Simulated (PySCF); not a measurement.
**15N chemical shifts**

[PySCF 2.14: shieldings: GIAO PBE0/pcSseg-1; geometry from GFN2-xTB; no solvent; relativity neglected; fast rotation and ring inversion assumed for equivalent nuclei; single conformer]

Shieldings were converted by a linear fit to measured shifts: 15N (scatter 6.3 ppm rms vs CH3NO2, solution or neat liquid). A few per cent of atoms miss by over 2 rms, more outside the fitted compound classes.

**Question.** Give the 15N shifts of `CN[Si@@H](N)O[Si](C)(C)C`, `CCO[Si@](C)(NC)[SiH2]N`, `ClCCc1ncsn1`, `C[C@@H]1N[SiH2]N(C)[SiH2][C@@H]1F`.

**Answer.** 
```
                                                           compound                                            environment  δ (ppm)
[CH3:1][NH:2][Si@@H:3]([NH2:4])[O:5][Si:6]([CH3:7])([CH3:8])[CH3:9]                         N4: nitrogen bonded to Si, 2 H   -364.4
[CH3:1][NH:2][Si@@H:3]([NH2:4])[O:5][Si:6]([CH3:7])([CH3:8])[CH3:9]                        N2: nitrogen bonded to C, Si, H   -365.4
  [CH3:1][CH2:2][O:3][Si@:4]([CH3:5])([NH:6][CH3:7])[SiH2:8][NH2:9]                        N6: nitrogen bonded to C, Si, H   -368.0
  [CH3:1][CH2:2][O:3][Si@:4]([CH3:5])([NH:6][CH3:7])[SiH2:8][NH2:9]                         N9: nitrogen bonded to Si, 2 H   -392.7
                   [Cl:1][CH2:2][CH2:3][c:4]1[n:5][cH:6][s:7][n:8]1                 N5: pyridine-type nitrogen of an azole    -83.4
                   [Cl:1][CH2:2][CH2:3][c:4]1[n:5][cH:6][s:7][n:8]1                 N8: pyridine-type nitrogen of an azole   -104.8
 [CH3:1][C@@H:2]1[NH:3][SiH2:4][N:5]([CH3:6])[SiH2:7][C@@H:8]1[F:9]  N3: nitrogen bonded to C, Si, H, in a 6-membered ring   -360.4
 [CH3:1][C@@H:2]1[NH:3][SiH2:4][N:5]([CH3:6])[SiH2:7][C@@H:8]1[F:9]   N5: nitrogen bonded to C, 2 Si, in a 6-membered ring   -389.9
```

**Question.** Order these by 15N shift, lowest first.
A. Cc1ccncc1
B. C#CCCCC#N
C. C=C(CCCC)/N=C/C
D. C=C(C)[C@@H]1CC[C@H]1CN

**Answer.** D (-362.7 ppm, amine nitrogen), B (-118.3 ppm, nitrile nitrogen), A (-69.9 ppm, pyridine-type ring nitrogen), C (-42.1 ppm, imine nitrogen).

Time and hardware: 8 timed runs behind this (PBE0/pcSseg-1 NMR shielding; inputs of 13 to 25 atoms) needed 18 s to 1.7 min of wall time each (median 69 s), on one thread of various Arm Neoverse processors (where recorded). Some hosts were shared with other jobs, which can slow a run.
